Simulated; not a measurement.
`CBNBN` and `NBNC=O` differ in one atom or group.

PBE0-D4/def2-TZVP geometries, multiplicity 1. Each molecule was computed in one conformer, which needn't be the lowest.

```tsv
property	`CBNBN`
HOMO energy (B3LYP/def2-TZVPP) / eV	-7.35
size of the dipole moment (ωB97M-V/def2-TZVPP) / D	0.48
HOMO energy (ωB97M-V/def2-TZVPP) / eV	-9.94
size of the dipole moment (PBE/def2-TZVPP) / D	0.54
LUMO energy (ωB97M-V/def2-TZVPP) / eV	1.85
HOMO energy (PBE/def2-TZVPP) / eV	-6.28
```

(1) What does the change do to each property? (Best estimate.)

Results:

(1) The calculation gave: 
```tsv
property	`NBNC=O`	shift
HOMO energy (B3LYP/def2-TZVPP) / eV	-7.25	0.10
size of the dipole moment (ωB97M-V/def2-TZVPP) / D	4.95	4.47
HOMO energy (ωB97M-V/def2-TZVPP) / eV	-9.95	-0.01
size of the dipole moment (PBE/def2-TZVPP) / D	4.93	4.39
LUMO energy (ωB97M-V/def2-TZVPP) / eV	1.90	0.05
HOMO energy (PBE/def2-TZVPP) / eV	-5.84	0.44
```

With PBE0 the HOMO rises by 0.09 eV and the LUMO falls by 0.09 eV, so the gap narrows by about 0.18 eV. PBE moves the HOMO by 0.44 eV and ωB97M-V by -0.01 eV. The zero-point energy changes by -79.7 kJ/mol with -9 modes. Dipoles are sizes alone; their direction can turn.

B3LYP here is the variant with VWN-RPA as its local correlation; programs differ in this.

Positive LUMOs are unbound, so they and the gaps depend on the basis.

Wall-clock times of runs on species here (10 to 13 atoms): PBE0-D4/def2-TZVPP single point (2 runs), 2.4 to 5.5 s each; PBE0-D4/def2-TZVP vibrational analysis (2 runs), 87 s to 4.6 min each. They ran on 2 to 4 threads of Arm Neoverse N1 or Arm Neoverse V1 (where recorded). Some hosts were shared, so the times are rough. The program was a development build.
